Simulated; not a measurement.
Reactions of CH₈O₂Si₂ (`OC[SiH2]O[SiH3]`).

Computed with an electronic-structure code on PBE0-D4/def2-TZVP structures; ΔE is electronic, products minus reactants. CCSD(T)/CBS adds triple-zeta CCSD(T) − MP2 to the extrapolated MP2 energy (def2 sets, frozen cores). This one scheme is used for every species, atoms too. DFT in def2-TZVPP. Open shells (•) are unrestricted, without spin–orbit coupling. Spin–orbit coupling would lower the free atoms: a little for C, O, Si. Elements past krypton have def2 core potentials. Bonds to Br, In are less sure, by a few kJ/mol each and by 10 to 20 or more in all where they break to atoms, as the def2 sets lack core-valence functions. Scalar relativity is left out up to krypton. One conformer a species, not always the lowest.

```json
{"reaction": "`OC[SiH2]O[SiH3]` + `O=CO` → `O=CO[SiH2]CO` + silanol", "B2PLYP (kcal/mol)": "6.9", "HF/CBS(def2) (kcal/mol)": "8.1", "CCSD(T)/CBS(def2) (kcal/mol)": "6.7"}
{"reaction": "`OC[SiH2]O[SiH3]` + `BN[SiH2]OC` → `BN[SiH2]CO` + `CO[SiH2]O[SiH3]`", "B2PLYP (kcal/mol)": "-0.7", "HF/CBS(def2) (kcal/mol)": "0.0", "CCSD(T)/CBS(def2) (kcal/mol)": "-0.5"}
{"reaction": "`OC[SiH2]O[SiH3]` → `OC[SiH](O)[SiH3]`", "B2PLYP (kcal/mol)": "28.4", "HF/CBS(def2) (kcal/mol)": "36.0", "CCSD(T)/CBS(def2) (kcal/mol)": "27.5"}
{"reaction": "`OC[SiH2]O[SiH3]` + `C=N` → `C=N[SiH2]O[SiH3]` + CH₃OH", "B2PLYP (kcal/mol)": "-15.5", "HF/CBS(def2) (kcal/mol)": "-17.8", "CCSD(T)/CBS(def2) (kcal/mol)": "-14.4"}
{"reaction": "`OC[SiH2]O[SiH3]` → `OC[SiH2]O` + `[SiH2]`", "B2PLYP (kcal/mol)": "81.8", "HF/CBS(def2) (kcal/mol)": "83.9", "CCSD(T)/CBS(def2) (kcal/mol)": "82.6"}
{"reaction": "`OC[SiH2]O[SiH3]` → `CO[SiH](O)[SiH3]`", "B2PLYP (kcal/mol)": "-2.6", "HF/CBS(def2) (kcal/mol)": "0.9", "CCSD(T)/CBS(def2) (kcal/mol)": "-2.3"}
{"reaction": "`OC[SiH2]O[SiH3]` → C• + 8 H• + 2 O• + 2 Si•", "B2PLYP (kcal/mol)": "1080.1", "HF/CBS(def2) (kcal/mol)": "808.5", "CCSD(T)/CBS(def2) (kcal/mol)": "1097.6"}
{"reaction": "`OC[SiH2]O[SiH3]` → `O[SiH2]OC[SiH3]`", "B2PLYP (kcal/mol)": "1.2", "HF/CBS(def2) (kcal/mol)": "3.3", "CCSD(T)/CBS(def2) (kcal/mol)": "1.5"}
{"reaction": "`OC[SiH2]O[SiH3]` → `O[SiH2]C(O)[SiH3]`", "B2PLYP (kcal/mol)": "28.3", "HF/CBS(def2) (kcal/mol)": "34.6", "CCSD(T)/CBS(def2) (kcal/mol)": "27.2"}
{"reaction": "`OC[SiH2]O[SiH3]` + `[Br][InH2]` → `OC[SiH2]Br` + `[SiH3][O][InH2]`", "B2PLYP (kcal/mol)": "24.5", "HF/CBS(def2) (kcal/mol)": "31.4", "CCSD(T)/CBS(def2) (kcal/mol)": "23.4"}
```

Largest T1 diagnostic: 0.016, for `O=CO`.

Wall times of runs on species here (3 to 13 atoms): PBE0-D4/def2-TZVPP single point (19 runs), 0.25 to 5.5 s each; PBE0-D4/def2-TZVP relaxation (19 runs), 1.3 s to 3.2 min each; PBE0-D4/def2-TZVP vibrational analysis (12 runs), 0.9 s to 4.1 min each; CCSD(T)/def2-TZVPP single point (19 runs), 0.35 s to 5.9 min each. They ran on 2 to 4 threads of various AMD EPYC, Arm Neoverse and Intel Xeon processors (where recorded). Some hosts were shared with other jobs. The program was a development build.
